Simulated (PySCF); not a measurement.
## Removal energies of At⁻ from EOM-IP-GCCSD

Reference: closed-shell At⁻, [Rn]; one electron is removed. Calculated with PySCF 2.14, two-component X2C-1e with screened spin-orbit coupling, x2c-TZVPPall-2c with one added diffuse shell each of s, p, d, f type (12s12p10d4f, 126 functions); frozen [Kr] 4d10 4f14; the 32 highest virtual spinors dropped; of the others 110 kept and the rest restored at second order. No Breit or QED terms. Binding energies in eV.

```json
{"level": "6p1/2", "Koopmans": "5.722", "second order": "4.693", "EOM-CCSD": "5.170", "experiment": "n/a"}
{"level": "6p3/2", "Koopmans": "2.304", "second order": "2.117", "EOM-CCSD": "2.308", "experiment": "2.416"}
```

Only part of the computed levels is shown.

The PySCF run behind this lasted 43 s of wall time on 4 threads of Arm Neoverse V2. The host was shared with other jobs. Work shared with other runs, such as the integrals, isn't counted.
